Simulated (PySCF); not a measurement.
## Diatomics of Cl with the halogens

PBE0 with triple-zeta basis sets in PySCF, for the lowest determinant that a PBE0 search found; no spin–orbit coupling. De refers to high-spin ground-configuration atoms. A positive dipole means M(−)Cl(+).

| M | basis | state (unpaired electrons) | Re (Å) | ωe (cm⁻¹) | De (eV) | μ (D) |
| --- | --- | --- | --- | --- | --- | --- |
| F | x2c-TZVPPall | singlet (closed shell) | 1.621 | 826 | 2.62 | 0.92 |
| Cl | def2-TZVPP | singlet (closed shell) | 1.982 | 579 | 2.58 | n/a |
| Br | x2c-TZVPPall | singlet (closed shell) | 2.133 | 459 | 2.41 | -0.51 |
| I | def2-TZVPP | singlet (closed shell) | 2.312 | 401 | 2.40 | -1.13 |
| At | def2-TZVPP | singlet (closed shell) | 2.407 | 368 | 2.34 | -1.82 |

The shortest bond is that of ClF (1.621 Å), the longest that of AtCl (2.407 Å).

The rows differ in basis set, which adds steps of its own.

Down a group the atoms grow and get heavier, so bonds lengthen and wavenumbers fall; this series shows no clear exception.

Spin–orbit coupling is left out, which matters for elements this heavy, above all for dissociation energies.
